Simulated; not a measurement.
Isolated molecules relaxed with PBE0-D4/def2-TZVP; ΔE leaves out vibrations. CCSD(T)/CBS adds triple-zeta CCSD(T) − MP2 to the extrapolated MP2 energy (def2 sets, frozen cores). Functionals use def2-TZVPP. One conformer a species, not always the lowest.

Reaction (redistribution): `CN[BH][AlH2]` + `N=C(F)[SiH3]` → `CNB[SiH3]` + `N=[C](F)[AlH2]`

| species | PBE-D4 energy (Eh) |
| --- | --- |
| `CN[BH][AlH2]` | -364.08780 |
| `N=C(F)[SiH3]` | -484.31003 |
| `CNB[SiH3]` | -411.76491 |
| `N=[C](F)[AlH2]` | -436.64475 |

Question: Work out ΔE.

Answer: ΔE = (-411.76491) + (-436.64475) − (-364.08780) − (-484.31003) = -0.01183 Eh = -0.32 eV. CCSD(T)/CBS gives -0.33 eV.

Largest T1 diagnostic among the species: 0.014.

Leaving LDA and LC-ωPBE aside and taking each functional with its dispersion term where it has one, the values, not all of them listed here, spread over 0.08 eV, from B97M-V to revPBE-D4.

Wall-clock times of runs on species here: CCSD(T)/def2-TZVPP single point (4 runs), 38 s to 9.9 min each. They ran on 2 threads of Arm Neoverse V1 or Arm Neoverse V2 (where recorded). Some shared hosts; development build.
